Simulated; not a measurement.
Reaction (formal exchange of groups at a Zn–Si bond): `C[SiH](F)[ZnH]` + `NC[SiH3]` → `N[CH]([SiH3])[ZnH]` + `C[SiH2]F`

Calculated with an electronic-structure code (gas phase, PBE0-D4/def2-TZVP geometries, no zero-point term in ΔE). CCSD(T)/CBS adds triple-zeta CCSD(T) − MP2 to the extrapolated MP2 energy (def2 sets, frozen cores). Functionals use def2-TZVPP. Scalar relativity is left out up to krypton. Each species was taken in one conformer, which may not be the lowest.

`C[SiH](F)[ZnH]`:

Cartesian coordinates in Å:
```
C 1.133 0.331 -0.736
Si -0.463 -0.502 -0.233
F -0.151 -2.083 -0.058
Zn -1.431 0.302 1.811
H 0.951 1.391 -0.940
H 1.889 0.264 0.049
H 1.535 -0.124 -1.644
H -1.408 -0.406 -1.387
H -2.056 0.827 3.138
```

`NC[SiH3]`:

Z-matrix (Å, degrees):
```
C
Si 1 1.883
N 1 1.458 2 110.1
H 1 1.102 2 109.4 3 -127.3
H 1 1.095 2 107.0 3 118.1
H 2 1.489 1 110.0 3 174.3
H 2 1.490 1 109.4 3 55.2
H 2 1.485 1 111.0 3 -64.6
H 3 1.012 1 111.3 2 178.1
H 3 1.012 1 110.9 2 -62.8
```

`N[CH]([SiH3])[ZnH]`:

Cartesian coordinates in Å:
```
N -1.612 -0.203 0.137
C -0.164 -0.454 0.288
Si 0.740 1.144 0.628
Zn 0.693 -1.414 -1.213
H -1.798 0.430 -0.630
H -2.127 -1.054 -0.053
H -0.015 -1.060 1.191
H 0.253 1.860 1.841
H 0.586 2.072 -0.531
H 2.193 0.849 0.786
H 1.250 -2.170 -2.443
```

`C[SiH2]F`:

```xyz
8

C     0.940   -0.169   -0.238
Si   -0.819    0.148    0.250
F    -1.721    0.286   -1.070
H     1.333    0.650   -0.844
H     1.566   -0.262    0.654
H     1.028   -1.095   -0.811
H    -1.375   -0.974    1.048
H    -0.953    1.417    1.010
```

```csv
level,ΔE (kJ/mol)
PBE0-D4,37.6
PBE,36.4
SCS-MP2/def2-TZVPP,22.7
CCSD(T)/def2-TZVPP,26.7
```

Q: What does CCSD(T)/CBS give? (Estimate.)

A: Computed: +28.3 kJ/mol. The listed levels differ from it by 9.3, 8.1, -5.6, -1.6 kJ/mol.

Largest T1 diagnostic among the species: 0.014.

The D4 term adds −3.5 kJ/mol with B3LYP and −1.8 kJ/mol with PBE0; it sums over pairs of atoms, weighted by their polarisabilities, and B3LYP, whose exchange is more repulsive, gets the larger term. In def2-TZVPP, CCSD(T) changes the Hartree–Fock value by −18.3 kJ/mol (the triples alone add −3.5 kJ/mol) and MP2 changes it by −26.2 kJ/mol.

B3LYP here is the variant with VWN-RPA as its local correlation; programs differ in this.

CCSD(T)/CBS has its own doubt, a few kJ/mol, so smaller differences from it don't rank the levels.

Wall times of runs on species here (8 to 11 atoms): PBE0-D4/def2-TZVPP single point (4 runs), 1.9 to 4 s each on 2 to 4 threads; PBE0-D4/def2-TZVP relaxation (4 runs), 10 to 33 s each on 2 to 4 threads; CCSD(T)/def2-TZVPP single point (2 runs), 1.9 to 38 s each on 2 threads, plus one NVIDIA H100 GPU for one of the runs; PBE0-D4/def2-TZVP vibrational analysis (2 runs), 59 to 81 s each on 2 threads. They ran on various AMD EPYC and Arm Neoverse processors. The hosts and some GPUs were shared with other jobs. The program was a development build.
